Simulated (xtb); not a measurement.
HCu (SMILES [CuH]), singlet, from a rough starting geometry (GFN-xTB shapes and energies of metal compounds can be far from the true ones).

The xtb input:
```
$ xtb mol.xyz --gfn 2 --opt vtight --json

# file mol.xyz
2

Cu     0.32643812     0.12584899    -0.55755329
H     -0.44536653    -0.10354856     0.58978335
```

**Question.** What is the computed HOMO-LUMO gap (GFN2-xTB (xtb))?

**Answer.** 5.47 eV

**Question.** Predict the total energy at the end of the optimisation from GFN2-xTB.

**Answer.** -4.3937 Eh

**Question.** Give the dipole moment at the level GFN2-xTB.

**Answer.** 3.55 D
